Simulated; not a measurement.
Molecule: BNH, charge -1, multiplicity 1. 
Geometry from a B3LYP-D3(BJ)/def2-TZVP optimisation:
```xyz
3

B      0.0315     0.0000    -0.8629
N     -0.0472     0.0000     0.4180
H      0.1730     0.0000     1.3885
```
Charge -1, spin multiplicity 1.

Total electronic energies in hartree. Cores are frozen in MP2, double hybrids, RPA and coupled cluster. Open shells: UHF or UKS. Spin-orbit coupling is left out. No relativistic terms. CBS marks a two-point X^-3 extrapolation of the correlation energy; Hartree-Fock from the larger set.

| level | program | energy (Eh) |
|---|---|---|
| RI-HF/cc-pVTZ | unnamed code | ? |
| BLYP-D4/def2-TZVPD | unnamed code + dftd4 | -80.19523 |
| revPBE-D4/def2-TZVPD | unnamed code + dftd4 | -80.19437 |
| PBE0-D3(BJ)/def2-TZVP | unnamed code + dftd3 | ? |
| MP2/6-31G* | unnamed code | -79.86820 |
| RI-MP2/CBS(def2-TZVPPD,def2-QZVPPD) | unnamed code | ? |
| CCSD/aug-cc-pVTZ | unnamed code | -80.02386 |
| CCSD(T)/aug-cc-pVDZ | unnamed code | -79.97525 |
| CCSD(T)/CBS(aug-cc-pVTZ,aug-cc-pVQZ) | unnamed code | -80.0724 |

### Question
Fill in the missing entries.

### Answer

- RI-HF/cc-pVTZ, energy (Eh): -79.69079
- PBE0-D3(BJ)/def2-TZVP, energy (Eh): -80.10204
- RI-MP2/CBS(def2-TZVPPD,def2-QZVPPD), energy (Eh): -80.0502
